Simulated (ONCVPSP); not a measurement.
**Building the ONCV potential for Th (LDA (Perdew-Zunger), scalar-relativistic).**

ONCVPSP 4.0.1 was run on this input:

```
# ATOM AND REFERENCE CONFIGURATION
# atsym  z   nc   nv     iexc    psfile
  Th 90.00   15    3        3      upf
#
#   n    l    f
    1    0    2.00
    2    0    2.00
    2    1    6.00
    3    0    2.00
    3    1    6.00
    3    2   10.00
    4    0    2.00
    4    1    6.00
    4    2   10.00
    4    3   14.00
    5    0    2.00
    5    1    6.00
    5    2   10.00
    6    0    2.00
    6    1    6.00
    6    2    2.00
    7    0    1.75
    7    1    0.25
#
# PSEUDOPOTENTIAL AND OPTIMIZATION
# lmax
    3
#
#   l,   rc,      ep,       ncon, nbas, qcut
    0    3.65    0.00    4    8    1.70
    1    3.95    0.00    4    8    2.20
    2    3.80    0.00    3    7    5.00
    3    4.00    0.20    4    8    2.80
#
# LOCAL POTENTIAL
# lloc, lpopt,  rc(5),   dvloc0
    4    2    3.45    0.00
#
# VANDERBILT-KLEINMAN-BYLANDER PROJECTORs
# l, nproj, debl
    0    2    4.00
    1    2    0.70
    2    2    1.10
    3    2    0.60
#
# MODEL CORE CHARGE
# icmod, fcfact, rcfact
    3    5.50    1.40
#
# LOG DERIVATIVE ANALYSIS
# epsh1, epsh2, depsh
   -2.00    5.00    0.02
#
# OUTPUT GRID
# rlmax, drl
    6.00    0.01
#
# TEST CONFIGURATIONS
# ncnf
    4
# nvcnf
#   n    l    f
    3
    6    2    2.00
    7    0    2.00
    7    1    0.00
#
    3
    6    2    2.00
    7    0    1.00
    7    1    0.00
#
    3
    6    2    2.00
    7    0    0.00
    7    1    0.00
#
    3
    6    2    3.00
    7    0    0.00
    7    1    0.00
#
```

Command:

```bash
oncvpsp.x < Th.dat > Th.out
```

Output (shortened: citation, most of the input echo, consistency checks and plot data are left out):

```
ONCVPSP  (Optimized Norm-Conservinng Vanderbilt PSeudopotential)
scalar-relativistic version 4.0.1

#   n    l    f        energy (Ha)
    1    0    2.00    -4.0417561E+03
    2    0    2.00    -7.4953319E+02
    2    1    6.00    -6.2718138E+02
    3    0    2.00    -1.8785456E+02
    3    1    6.00    -1.5371561E+02
    3    2   10.00    -1.2313185E+02
    4    0    2.00    -4.7209561E+01
    4    1    6.00    -3.6051209E+01
    4    2   10.00    -2.4502939E+01
    4    3   14.00    -1.2129921E+01
    5    0    2.00    -1.0425878E+01
    5    1    6.00    -7.0149806E+00
    5    2   10.00    -3.3555434E+00
    6    0    2.00    -1.7090049E+00
    6    1    6.00    -8.7502676E-01
    6    2    2.00    -1.2798056E-01
    7    0    1.75    -1.7607083E-01
    7    1    0.25    -5.5687566E-02

Reference configufation results
  iterations    24
  all-electron total energy (Ha)   -2.64342388D+04

Begin loop to  construct optimized pseudo wave functions
and semi-local pseudopoentials for all angular momenta

   Wellstate for l =  0  n = 11
     eigenvalue =   3.8239
     asymptotic potential =   4.3239
     half-point radius =  5.7264

Calculating optimized projector #   1

 for l=   0

    Fraction of norm inside rc  0.434062
    Optimizing pswf for qcut=   1.70 a_B^-1,  ecut=   1.45 Ha
    Residual kinetic energy error=  2.14D-03 Ha

    Energy error per electron        Cutoff
         Ha          eV             Ha
         0.01000     0.27211        0.93
         0.00100     0.02721        1.99
         0.00010     0.00272       10.47
         0.00001     0.00027       13.14

Calculating optimized projector #   2

 for l=   0

    Fraction of norm inside rc  0.172967
    Optimizing pswf for qcut=   1.70 a_B^-1,  ecut=   1.45 Ha
    Residual kinetic energy error=  8.08D-01 Ha

    Energy error per electron        Cutoff
         Ha          eV             Ha
         0.01000     0.27211       17.15
         0.00100     0.02721       21.09
         0.00010     0.00272       30.01
         0.00001     0.00027       48.11

   Wellstate for l =  1  n =  9
     eigenvalue =   0.6443
     asymptotic potential =   1.1443
     half-point radius =  9.2728

Calculating optimized projector #   1

 for l=   1

    Fraction of norm inside rc  0.171388
    Optimizing pswf for qcut=   2.20 a_B^-1,  ecut=   2.42 Ha
    Residual kinetic energy error=  8.25D-05 Ha

    Energy error per electron        Cutoff
         Ha          eV             Ha
         0.01000     0.27211        0.29
         0.00100     0.02721        0.97
         0.00010     0.00272        1.94
         0.00001     0.00027       12.00

Calculating optimized projector #   2

 for l=   1

    Fraction of norm inside rc  0.186615
    Optimizing pswf for qcut=   2.20 a_B^-1,  ecut=   2.42 Ha
    Residual kinetic energy error=  1.04D-02 Ha

    Energy error per electron        Cutoff
         Ha          eV             Ha
         0.01000     0.27211        2.21
         0.00100     0.02721       15.17
         0.00010     0.00272       17.74
         0.00001     0.00027       23.34

   Wellstate for l =  2  n =  8
     eigenvalue =   0.9720
     asymptotic potential =   1.4720
     half-point radius =  6.3040

Calculating optimized projector #   1

 for l=   2

    Fraction of norm inside rc  0.752244
    Optimizing pswf for qcut=   5.00 a_B^-1,  ecut=  12.52 Ha
    Residual kinetic energy error=  3.57D-10 Ha

    Energy error per electron        Cutoff
         Ha          eV             Ha
         0.01000     0.27211        3.18
         0.00100     0.02721        4.45
         0.00010     0.00272        5.40
         0.00001     0.00027        6.44

Calculating optimized projector #   2

 for l=   2

    Fraction of norm inside rc  0.318474
    Optimizing pswf for qcut=   5.00 a_B^-1,  ecut=  12.52 Ha
    Residual kinetic energy error=  4.44D-10 Ha

    Energy error per electron        Cutoff
         Ha          eV             Ha
         0.01000     0.27211        3.94
         0.00100     0.02721        5.11
         0.00010     0.00272        6.09
         0.00001     0.00027        7.01

WARNING wellstate: localized bound state found for n= 5 l= 3
WARNING this state with energy -0.15882719
WARNING will be used for the first projector

   Wellstate for l =  3  n =  7
     eigenvalue =   0.4412
     asymptotic potential =   0.9412
     half-point radius =  9.7236

Calculating optimized projector #   1

 for l=   3

    Fraction of norm inside rc  0.985245
    Optimizing pswf for qcut=   2.80 a_B^-1,  ecut=   3.92 Ha
    Residual kinetic energy error=  4.86D-02 Ha

    Energy error per electron        Cutoff
         Ha          eV             Ha
         0.01000     0.27211       10.17
         0.00100     0.02721       16.54
         0.00010     0.00272       21.93
         0.00001     0.00027       33.24

Calculating optimized projector #   2

 for l=   3

    Fraction of norm inside rc  0.257907
    Optimizing pswf for qcut=   2.80 a_B^-1,  ecut=   3.92 Ha
    Residual kinetic energy error=  9.46D-02 Ha

    Energy error per electron        Cutoff
         Ha          eV             Ha
         0.01000     0.27211        9.01
         0.00100     0.02721       19.93
         0.00010     0.00272       23.25
         0.00001     0.00027       29.85

Construct Vanderbilt / Kleinmman-Bylander projectors

B matrix Hermiticity error, ll=   0
   1   2   -1.1834E-04

  Orthonormal projector coefficients  7.6692E+00  4.0575E-01

B matrix Hermiticity error, ll=   1
   1   2   -1.6830E-05

  Orthonormal projector coefficients  2.3885E+00  3.8005E-01

B matrix Hermiticity error, ll=   2
   1   2   -5.6961E-05

  Orthonormal projector coefficients -7.3730E-01 -1.3810E-01

B matrix Hermiticity error, ll=   3
   1   2   -4.3971E-05

  Orthonormal projector coefficients -2.7572E+00 -1.6672E+00

Model core correction analysis
  based on d2Exc/dn_idn_j

d2excae - all-electron derivatives

   -1.476030D-02   -1.336225D-02   -7.713783D-03
   -1.336027D-02   -1.849306D-02   -1.463613D-02
   -7.703493D-03   -1.461478D-02   -2.517035D-02

d2excps - pseudofunction derivatives with no core correction

   -3.045460D-02   -1.967565D-02   -9.552332D-03
   -1.967685D-02   -2.193612D-02   -1.594682D-02
   -9.543112D-03   -1.592606D-02   -2.565905D-02

rms 2nd derivative error    6.221510E-03

rmatch, rhocmatch    2.7842    0.1521

Teter function model core charge with specified parameters

d2excps - pseudofunction derivatives with core correction

   -1.757265D-02   -1.369314D-02   -7.822217D-03
   -1.369191D-02   -1.730173D-02   -1.416985D-02
   -7.812076D-03   -1.414810D-02   -2.476968D-02

rms 2nd derivative error    1.062875E-03

Pseudoatom total energy   -2.427540

Diagnostic tests using Vanderbilt-Kleinman-Bylander pseudopotentials
  1 or more projectors used as specified by nproj input data

   l    rcore       rmatch      e in        delta e   norm test  slope test

   0   3.6661000   3.7774107  -0.1760708  -0.0000003   0.9999898   0.9999960
run_diag: lschvkbbe ERROR   2   3   0  60  3.82392916E+00  3.39153624E+00
   0   3.6661000   3.7774107   3.8239292  -0.4323929   4.0667654   0.7006207

   1   3.9625801   4.0828926  -0.0556876   0.0000001   1.0000085   1.0000070
   1   3.9625801   4.0828926   0.6443124  -0.0000001   1.0001210   1.0001210

   2   3.8000752   3.9154537  -0.1279806  -0.0000007   1.0000361   1.0000352
   2   3.8000752   3.9154537   0.9720194   0.0000061   1.0000580   1.0000580

   3   4.0102737   4.1320343  -0.1588272  -0.0000001   1.0001568   1.0001588
   3   4.0102737   4.1320343   0.4411728   0.0000017   1.0000439   1.0000439

 Testing for bound ghosts
   n   l    E NL Schr. Eq   E Basis Diag.   E Cutoff

   1   0       -0.176071       -0.175796     19.42

   2   1       -0.055687       -0.052701     19.09

   3   2       -0.127981       -0.127900     17.90

       3                       -0.158767     24.29  WARNING - GHOST(-)

 Testing for highly-localized positive-energy ghosts
       l    <radius>/rc     E Basis Diag.   E Cutoff

       0        0.758892        3.406700     19.42  WARNING - GHOST(+)

       0        0.956342        5.841854     19.42  WARNING - GHOST(+)

       0        0.841924       18.385335     19.42  WARNING - GHOST(+)

Test configuration 0

   n   l     f        eae           eps        diff
   1   0  2.0000-4041.75607028
   2   0  2.0000 -749.53318669
   2   1  6.0000 -627.18138176
   3   0  2.0000 -187.85456432
   3   1  6.0000 -153.71560927
   3   2 10.0000 -123.13184605
   4   0  2.0000  -47.20956063
   4   1  6.0000  -36.05120933
   4   2 10.0000  -24.50293919
   4   3 14.0000  -12.12992097
   5   0  2.0000  -10.42587760
   5   1  6.0000   -7.01498059
   5   2 10.0000   -3.35554340
   6   0  2.0000   -1.70900485
   6   1  6.0000   -0.87502676
   6   2  2.0000   -0.12798056   -0.12798125   -6.93D-07
   7   0  1.7500   -0.17607083   -0.17607109   -2.54D-07
   7   1  0.2500   -0.05568757   -0.05568744    1.22D-07

    Total energies and differences
      AE_ref= -2.64342388D+04  AE_tst= -2.64342388D+04  dif=  0.00D+00
      PS_ref= -2.42753993D+00  PS_tst= -2.42753993D+00  dif=  4.44D-16
      PSP excitation error= -4.44D-16

Test configuration 1

   n   l     f        eae           eps        diff
   1   0  2.0000-4041.74326541
   2   0  2.0000 -749.52045909
   2   1  6.0000 -627.16866139
   3   0  2.0000 -187.84180133
   3   1  6.0000 -153.70284732
   3   2 10.0000 -123.11909122
   4   0  2.0000  -47.19678589
   4   1  6.0000  -36.03843624
   4   2 10.0000  -24.49016895
   4   3 14.0000  -12.11714959
   5   0  2.0000  -10.41314121
   5   1  6.0000   -7.00226181
   5   2 10.0000   -3.34286315
   6   0  2.0000   -1.69645960
   6   1  6.0000   -0.86272312
   6   2  2.0000   -0.11801677   -0.11772827    2.88D-04
   7   0  2.0000   -0.16806063   -0.16788785    1.73D-04

    Total energies and differences
      AE_ref= -2.64342388D+04  AE_tst= -2.64342687D+04  dif= -2.99D-02
      PS_ref= -2.42753993D+00  PS_tst= -2.45741502D+00  dif= -2.99D-02
      PSP excitation error= -2.12D-05

Test configuration 2

   n   l     f        eae           eps        diff
   1   0  2.0000-4041.96882956
   2   0  2.0000 -749.74523183
   2   1  6.0000 -627.39343526
   3   0  2.0000 -188.06665430
   3   1  6.0000 -153.92769957
   3   2 10.0000 -123.34388647
   4   0  2.0000  -47.42165256
   4   1  6.0000  -36.26329098
   4   2 10.0000  -24.71499954
   4   3 14.0000  -12.34198236
   5   0  2.0000  -10.63771004
   5   1  6.0000   -7.22672069
   5   2 10.0000   -3.56706163
   6   0  2.0000   -1.91963661
   6   1  6.0000   -1.08479465
   6   2  2.0000   -0.32466498   -0.32608597   -1.42D-03
   7   0  1.0000   -0.35709395   -0.35899062   -1.90D-03

    Total energies and differences
      AE_ref= -2.64342388D+04  AE_tst= -2.64340079D+04  dif=  2.31D-01
      PS_ref= -2.42753993D+00  PS_tst= -2.19594437D+00  dif=  2.32D-01
      PSP excitation error= -7.76D-04

Test configuration 3

   n   l     f        eae           eps        diff
   1   0  2.0000-4042.22837874
   2   0  2.0000 -750.00374065
   2   1  6.0000 -627.65194088
   3   0  2.0000 -188.32518829
   3   1  6.0000 -154.18622889
   3   2 10.0000 -123.60235583
   4   0  2.0000  -47.68010040
   4   1  6.0000  -36.52170716
   4   2 10.0000  -24.97337468
   4   3 14.0000  -12.60035511
   5   0  2.0000  -10.89546724
   5   1  6.0000   -7.48423651
   5   2 10.0000   -3.82406166
   6   0  2.0000   -2.17420509
   6   1  6.0000   -1.33657069
   6   2  2.0000   -0.55523651   -0.56089242   -5.66D-03

    Total energies and differences
      AE_ref= -2.64342388D+04  AE_tst= -2.64335493D+04  dif=  6.89D-01
      PS_ref= -2.42753993D+00  PS_tst= -1.73297941D+00  dif=  6.95D-01
      PSP excitation error= -5.09D-03

Test configuration 4

   n   l     f        eae           eps        diff
   1   0  2.0000-4041.92040936
   2   0  2.0000 -749.69464590
   2   1  6.0000 -627.34288865
   3   0  2.0000 -188.01649236
   3   1  6.0000 -153.87755140
   3   2 10.0000 -123.29353427
   4   0  2.0000  -47.37186248
   4   1  6.0000  -36.21352556
   4   2 10.0000  -24.66520227
   4   3 14.0000  -12.29220771
   5   0  2.0000  -10.58820163
   5   1  6.0000   -7.17728852
   5   2 10.0000   -3.51761292
   6   0  2.0000   -1.87187178
   6   1  6.0000   -1.04119522
   6   2  3.0000   -0.29498709   -0.29556240   -5.75D-04

    Total energies and differences
      AE_ref= -2.64342388D+04  AE_tst= -2.64339712D+04  dif=  2.68D-01
      PS_ref= -2.42753993D+00  PS_tst= -2.15769456D+00  dif=  2.70D-01
      PSP excitation error= -2.32D-03
```

The run took about 6.8 s on one core of a shared server CPU.
